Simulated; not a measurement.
Reaction (ligand exchange at the In–N bond): `C[CH2][In]([SH])[N](C)C` + NH₃ → `C[CH2][In]([NH2])[SH]` + dimethylamine

Isolated molecules relaxed with PBE0-D4/def2-TZVP; ΔE leaves out vibrations. CBS: MP2 limit from def2 TZ/QZ plus the TZ coupled-cluster correction, frozen cores. This one scheme is used for every species. Elements past krypton have def2 core potentials. For In outer-core shells are correlated without core-valence functions, which leaves a few kJ/mol of doubt a bond. One conformer a species, not always the lowest.

`C[CH2][In]([SH])[N](C)C`:

Z-matrix (Å, degrees):
```
C
C 1 1.524
H 1 1.093 2 112.0
H 1 1.095 2 111.1 3 119.7
H 1 1.093 2 112.1 3 -120.5
In 2 2.154 1 113.6 3 61.6
H 2 1.092 1 111.1 3 -59.6
H 2 1.093 1 110.8 3 -178.2
N 6 2.020 2 120.6 1 67.9
S 6 2.396 2 124.4 1 -110.7
C 9 1.438 6 121.6 2 2.5
C 9 1.435 6 125.8 2 -177.2
H 10 1.343 6 94.6 2 180.0
H 11 1.102 9 112.0 6 -119.4
H 11 1.094 9 111.3 6 0.8
H 11 1.102 9 111.9 6 120.8
H 12 1.092 9 111.3 6 -0.0
H 12 1.102 9 111.9 6 -120.1
H 12 1.102 9 111.9 6 120.0
```

NH₃:

```xyz
4

N     0.039    0.146   -0.238
H    -0.513    0.663    0.436
H    -0.443   -0.728   -0.409
H     0.918   -0.082    0.211
```

`C[CH2][In]([NH2])[SH]`:

Cartesian coordinates in Å:
```
C 0.030 1.464 1.680
C -0.763 1.022 0.458
In 0.131 -0.633 -0.586
N -0.444 -1.443 -2.343
S 2.173 -1.564 0.276
H 1.042 1.780 1.416
H 0.128 0.661 2.415
H -0.453 2.308 2.183
H -0.866 1.835 -0.265
H -1.778 0.721 0.732
H -1.401 -1.344 -2.645
H -0.101 -2.358 -2.596
H 2.302 -2.449 -0.725
```

`CNC`:

Z-matrix (Å, degrees):
```
C
N 1 1.445
H 1 1.094 2 109.4
H 1 1.092 2 110.0 3 117.9
H 1 1.104 2 114.0 3 -120.2
C 2 1.445 1 112.8 3 65.3
H 2 1.011 1 109.8 3 -171.9
H 6 1.104 2 114.0 1 54.9
H 6 1.094 2 109.4 1 -65.3
H 6 1.092 2 110.0 1 176.8
```

| species | MP2/def2-TZVPP energy (Eh) |
| --- | --- |
| `C[CH2][In]([SH])[N](C)C` | -801.15042 |
| NH₃ | -56.45581 |
| `C[CH2][In]([NH2])[SH]` | -722.73199 |
| `CNC` | -134.87265 |

Task: Work out ΔE.

Result: ΔE = (-722.73199) + (-134.87265) − (-801.15042) − (-56.45581) = 0.00159 Eh = +4.2 kJ/mol. CCSD(T)/CBS gives +1.4 kJ/mol.

Largest T1 diagnostic among the species: 0.014.

In def2-TZVPP, CCSD(T) changes the Hartree–Fock value by +22.7 kJ/mol (the triples alone add +4.1 kJ/mol) and MP2 changes it by +25.2 kJ/mol. The D4 term adds +10.2 kJ/mol with B3LYP and +6.2 kJ/mol with PBE0; it sums over pairs of atoms, weighted by their polarisabilities, and B3LYP, whose exchange is more repulsive, gets the larger term.

B3LYP here is the variant with VWN-RPA as its local correlation; programs differ in this.

Wall times of runs on species here (4 to 19 atoms): PBE0-D4/def2-TZVPP single point (4 runs), 0.46 to 13 s each on 2 threads, plus one NVIDIA H100 GPU for 2 of the runs; CCSD(T)/def2-TZVPP single point (4 runs), 1.6 to 44 s each on 2 threads, plus one NVIDIA H100 GPU for 2 of the runs; PBE0-D4/def2-TZVP vibrational analysis (2 runs), 7.5 to 67 s each on 2 threads; PBE0-D4/def2-TZVP relaxation (4 runs), 2.4 s to 3.4 min each on 2 threads, plus one NVIDIA H100 GPU for 2 of the runs. The processor was AMD EPYC 7R13 (where recorded). Some hosts and some GPUs were shared, and the program was a development build.
